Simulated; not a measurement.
Species: Rf III. Configuration: [Rn] 5f14 7s2 (the NIST ground configuration).

Calculated with a radial shooting solver on a logarithmic mesh with Libxc functionals: Dirac Kohn-Sham, BLYP, spin-unpolarised, spherical densities, finite nucleus; Fermi nuclear charge, rms radius 5.95 fm (estimated from 0.836 A^(1/3) + 0.57 fm).

Energy parts (eV):
| part | energy |
|---|---|
| total | -1053456.75 |
| kinetic | 1397542.10 |
| electron-nucleus | -2817641.09 |
| Hartree | 383151.34 |
| exchange-correlation | -16509.09 |

Orbitals (lengths in bohr, moments of r in powers of bohr; <r^-3> diverges for s and p1/2):
| orbital | occ. | eigenvalue (eV) | <r^-3> | <r> | <r^4> |
|---|---|---|---|---|---|
| 1s1/2 | 2 | -157151.0 | - | 0.01125 | 9.893e-08 |
| 2s1/2 | 2 | -30846.15 | - | 0.04625 | 0.00001250 |
| 2p1/2 | 2 | -29938.06 | - | 0.03662 | 6.791e-06 |
| 2p3/2 | 4 | -22744.90 | 55720 | 0.04863 | 0.00001646 |
| 3s1/2 | 2 | -8092.923 | - | 0.1214 | 0.0004451 |
| 3p1/2 | 2 | -7661.741 | - | 0.1130 | 0.0003663 |
| 3p3/2 | 4 | -5952.346 | 14610 | 0.1344 | 0.0006946 |
| 3d3/2 | 4 | -5275.384 | 2632 | 0.1150 | 0.0004254 |
| 3d5/2 | 6 | -4957.830 | 1864 | 0.1211 | 0.0005050 |
| 4s1/2 | 2 | -2217.725 | - | 0.2613 | 0.008541 |
| 4p1/2 | 2 | -2013.052 | - | 0.2575 | 0.008392 |
| 4p3/2 | 4 | -1540.935 | 4121 | 0.2977 | 0.01469 |
| 4d3/2 | 4 | -1219.435 | 715.6 | 0.2904 | 0.01439 |
| 4d5/2 | 6 | -1137.752 | 490.6 | 0.3016 | 0.01660 |
| 4f5/2 | 6 | -714.1566 | 129.6 | 0.2826 | 0.01470 |
| 4f7/2 | 8 | -690.9472 | 119.1 | 0.2879 | 0.01572 |
| 5s1/2 | 2 | -538.8432 | - | 0.5259 | 0.1336 |
| 5p1/2 | 2 | -451.7840 | - | 0.5389 | 0.1511 |
| 5p3/2 | 4 | -325.1356 | 1097 | 0.6223 | 0.2687 |
| 5d3/2 | 4 | -198.0052 | 165.9 | 0.6731 | 0.3954 |
| 5d5/2 | 6 | -179.5177 | 111.1 | 0.7008 | 0.4659 |
| 6s1/2 | 2 | -95.1069 | - | 1.143 | 3.047 |
| 6p1/2 | 2 | -67.9068 | - | 1.255 | 4.631 |
| 6p3/2 | 4 | -47.1486 | 165.8 | 1.517 | 10.04 |
| 5f5/2 | 6 | -37.2554 | 17.58 | 0.9252 | 2.062 |
| 5f7/2 | 8 | -34.2591 | 15.63 | 0.9540 | 2.387 |
| 7s1/2 | 2 | -20.2720 | - | 2.838 | 116.1 |

The highest occupied level is 7s1/2 at -20.272 eV. Summed over all electrons, <r^2> = 61.48 bohr^2, which gives a Langevin (diamagnetic) susceptibility term of -48.7 x 10^-6 cm^3/mol.

The run behind this needed 0.19 s (wall time) on one thread (processor not recorded).
